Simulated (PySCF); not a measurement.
Dipole moment (D) of eight silicon and germanium compounds: PBE beside M06-2X, computed with PySCF for isolated molecules in the bases named; differences from unrounded values. The eight are the first of their class met in an unordered collection, after screening for sound electronic states; none was chosen by its value, except that the dipole had to exceed 0.05 D. Each molecule has one DFT geometry for both levels.

```tsv
molecule	basis	M06-2X	PBE	difference
C4H8OSi, SMILES C(O)CC#C[SiH3]	def2-TZVP	1.46	1.56	0.10
GeH2ClBr, SMILES [Cl][GeH2][Br]	def2-TZVPD	1.95	1.77	-0.18
C2H5ClO2Si, SMILES C=C(Cl)[SiH](O)O	def2-TZVP	1.87	1.82	-0.05
C4H11NSi, SMILES C[SiH2]N=C(C)C	def2-TZVP	1.60	1.47	-0.12
C2H12OSi3, SMILES C[C@@H]([SiH3])O[SiH2][SiH3]	def2-TZVP	1.07	?	?
C4H11NSi, SMILES CC/N=C(\C)[SiH3]	def2-TZVP	2.00	?	?
CH8F2Si3, SMILES FC[SiH2][Si@@H](F)[SiH3]	def2-TZVP	2.17	2.04	-0.13
FGeH5SSi, SMILES [S]([SiH2]F)[GeH3]	def2-TZVP	1.11	?	?
```

Task: Fill in the missing entries. (Estimate from the structure and the level; the computed values follow.)

Result: 
- C4H11NSi, SMILES CC/N=C(\C)[SiH3], PBE: 2.03
- C4H11NSi, SMILES CC/N=C(\C)[SiH3], difference: 0.03
- FGeH5SSi, SMILES [S]([SiH2]F)[GeH3], PBE: 1.02
- FGeH5SSi, SMILES [S]([SiH2]F)[GeH3], difference: -0.09
- C2H12OSi3, SMILES C[C@@H]([SiH3])O[SiH2][SiH3], PBE: 1.05
- C2H12OSi3, SMILES C[C@@H]([SiH3])O[SiH2][SiH3], difference: -0.02

PBE lies below M06-2X in 6 and above it in 2 of the eight; the mean signed difference is -0.06 and the largest -0.18 D.
